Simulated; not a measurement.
C$_{2}$H$_{6}$BO$_{2}$, charge +3, singlet, geometry from GFN2-xTB of the parent state (a state made from the parent by changing its charge); MP2/def2-SVP.

Here is a job for the program.
Input:
```yaml
crystal:
  periodic: [false, false, false]
  atoms:
    - {symbol: C, position_ang: [2.57107882, 0.39812957, 0.27643580]}
    - {symbol: O, position_ang: [1.18896091, 0.12638107, 0.27170572]}
    - {symbol: B, position_ang: [0.00093507, -0.00662441, 0.00002942]}
    - {symbol: O, position_ang: [-1.17715504, -0.21001889, -0.27133430]}
    - {symbol: C, position_ang: [-2.58048468, -0.33149444, -0.27673172]}
    - {symbol: H, position_ang: [2.72426115, 1.46650936, 0.43936468]}
    - {symbol: H, position_ang: [3.02888197, -0.17135893, 1.08740417]}
    - {symbol: H, position_ang: [3.00306109, 0.09881213, -0.67998314]}
    - {symbol: H, position_ang: [-2.91391717, -0.73034551, 0.68278765]}
    - {symbol: H, position_ang: [-3.02319774, 0.65128439, -0.44876934]}
    - {symbol: H, position_ang: [-2.86177643, -1.01248767, -1.08214696]}
basis:
  gaussian:
    orbitals: def2-SVP
total_charge: 3
magnetization: {spin_polarized: false}
correlation: {method: mp2}
```

What does the program print? Leave out banner, timings and long lists.


```
Functional definition: HF
1002 factors; integrals over basis functions are off by at most 1.2e-3 eV
mean field evaluation 1: about -6835.0234 eV, gradient 8.1e1 eV
mean field evaluation 2: about -6835.2189 eV, gradient 8.1e1 eV
mean field evaluation 4: about -6848.1619 eV, gradient 5.7e0 eV
mean field evaluation 8: about -6848.3715 eV, gradient 7.8e-1 eV
mean field evaluation 16: about -6848.4153 eV, gradient 2.4e-6 eV
mean field evaluation 32: about -6848.4107 eV, gradient 4.5e-1 eV
mean field evaluation 64: about -6847.9986 eV, gradient 8.6e0 eV
mean field evaluation 96: about -6847.3701 eV, gradient 1.4e1 eV
mean field -6848.41528374 eV, -251.6746196550 hartree, gradient 2.4e-6 eV, S^2 0.000000; 9 other end points of the search recorded, 0 dependent functions left out; unrestricted orbitals would lower it
mean field evaluation 128: about -6849.1005 eV, gradient 7.8e0 eV
unrestricted determinant -6852.14602291 eV, -251.8117217906 hartree, S^2 1.0237
5 core orbitals not correlated
reference -6848.41528374 eV, -251.6746196550 hartree; 13, 13 occupied and 82, 82 virtual orbitals, 1002 factors
second order -22.02432092 eV of doubles, -0.00000000 eV of singles
Total energy: -6870.43960466 eV, -252.4839985201 hartree
```
